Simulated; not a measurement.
Cr2+, configuration [Ar] 3d2 4s2 (not the ground configuration). Calculated with a radial shooting solver on a logarithmic mesh with Libxc functionals: scalar-relativistic Kohn-Sham, PBEsol, spin-unpolarised, spherical densities, point nucleus.

Normalised radial functions P(r) = r R(r), r in bohr:

```
   r/bohr * 1s, o 4s (the largest magnitude, 3.57, reaches the edge; | marks zero, & curves that meet)
 0.005946                             o        *
   0.0088                             |o           *
  0.01302                             |o               *
  0.01927                             |o                    *
  0.02852                             |o                       *
  0.04221                             |o                         *
  0.06247                             |o                       *
  0.09246                             o                 *
   0.1368                            o|        *
   0.2025                           o |  *
   0.2997                            o|*
   0.4435                             *o
   0.6564                             *  o
   0.9714                             *o
    1.438                          o  *
    2.145                       o     *
    3.174                         o   *
    4.697                            o*
    6.952                             &
```

1s: eigenvalue -5910.8 eV, 0 radial nodes, <r> = 0.0636 bohr, 90 % of the charge inside 0.114 bohr. 4s: eigenvalue -22.955 eV, 3 radial nodes at r = 0.0828, 0.349, 1.07 bohr, <r> = 2.46 bohr, 90 % of the charge inside 3.57 bohr.

The calculation behind this took 0.11 s of wall time on one thread of Arm Neoverse N1. The host was shared with other jobs.
